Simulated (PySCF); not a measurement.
Molfile (atoms numbered from 1):
```
C5H14GaN
     RDKit          3D

 21 21  0  0  0  0  0  0  0  0999 V2000
    2.1200    1.4918   -1.3001 C   0  0  0  0  0  0  0  0  0  0  0  0
    1.5319    0.7850   -0.1626 N   0  0  0  0  0  0  0  0  0  0  0  0
    2.5822    0.2798    0.7178 C   0  0  0  0  0  0  0  0  0  0  0  0
    0.5775    1.6416    0.5701 C   0  0  0  0  0  0  0  0  0  0  0  0
   -0.7311    1.7920   -0.1949 C   0  0  0  0  0  0  0  0  0  0  0  0
   -1.3227    0.4190   -0.5263 C   0  0  0  0  0  0  0  0  0  0  0  0
    0.2332   -0.7976   -0.8955 Ga  0  0  0  0  0  4  0  0  0  0  0  0
    2.7922    0.8163   -1.8451 H   0  0  0  0  0  0  0  0  0  0  0  0
    2.6891    2.3779   -0.9623 H   0  0  0  0  0  0  0  0  0  0  0  0
    1.3357    1.8145   -1.9958 H   0  0  0  0  0  0  0  0  0  0  0  0
    2.1325   -0.2894    1.5418 H   0  0  0  0  0  0  0  0  0  0  0  0
    3.2429   -0.3954    0.1568 H   0  0  0  0  0  0  0  0  0  0  0  0
    3.1880    1.1061    1.1339 H   0  0  0  0  0  0  0  0  0  0  0  0
    1.0485    2.6176    0.7968 H   0  0  0  0  0  0  0  0  0  0  0  0
    0.3754    1.1438    1.5321 H   0  0  0  0  0  0  0  0  0  0  0  0
   -1.4083    2.4200    0.4106 H   0  0  0  0  0  0  0  0  0  0  0  0
   -0.5508    2.3676   -1.1188 H   0  0  0  0  0  0  0  0  0  0  0  0
   -1.8865    0.0297    0.3377 H   0  0  0  0  0  0  0  0  0  0  0  0
   -2.0316    0.4864   -1.3652 H   0  0  0  0  0  0  0  0  0  0  0  0
    0.7661   -0.9841   -2.3757 H   0  0  0  0  0  0  0  0  0  0  0  0
    0.5369   -1.9496    0.1507 H   0  0  0  0  0  0  0  0  0  0  0  0
  1  2  1  0
  2  3  1  0
  2  4  1  0
  4  5  1  0
  5  6  1  0
  6  7  1  0
  7  2  1  0
  1  8  1  0
  1  9  1  0
  1 10  1  0
  3 11  1  0
  3 12  1  0
  3 13  1  0
  4 14  1  0
  4 15  1  0
  5 16  1  0
  5 17  1  0
  6 18  1  0
  6 19  1  0
  7 20  1  0
  7 21  1  0
M  CHG  2   2   1   7  -1
M  END
```

Geometry: PBE0-D3(BJ)/def2-SVP; GIAO absolute shieldings from PySCF 2.14, gas phase, non-relativistic, averaged over equivalent atoms.

At PBE0/pcSseg-1 (213 basis functions, 2.1 min wall time (89 s CPU) on 1 thread of an x86-64 server CPU, shared host):
```tsv
atoms	σ (ppm)
C4	119.6
C1/C3	136.4
C5	156.3
C6	177.3
N2	215.0
Ga7	1399.8
H20/H21	26.82
H8/H9/H10/H11/H12/H13	28.97
H14/H15	29.14
H16/H17	29.46
H18/H19	30.72
```

Problem. Estimate the result of repeating the calculation with WP04/pcSseg-1.

Solution. 
```csv
atoms,σ at WP04/pcSseg-1,change
C4,107.8,-11.8
C1/C3,124.6,-11.8
C5,142.4,-13.9
C6,162.9,-14.4
N2,196.0,-19.0
Ga7,1415.7,+15.9
H20/H21,27.88,+1.06
H8/H9/H10/H11/H12/H13,29.34,+0.37
H14/H15,29.46,+0.32
H16/H17,29.89,+0.43
H18/H19,31.16,+0.44
```

The largest change is at N2 (donor nitrogen of a Lewis adduct). Cost: 213 basis functions, 2.5 min wall time (88 s CPU) on 1 thread of an x86-64 server CPU, shared host. The order of the carbon signals is the same at both levels.

Relativistic effects, spin–orbit coupling among them, are left out; they matter for Ga and for the light atoms bonded to it.
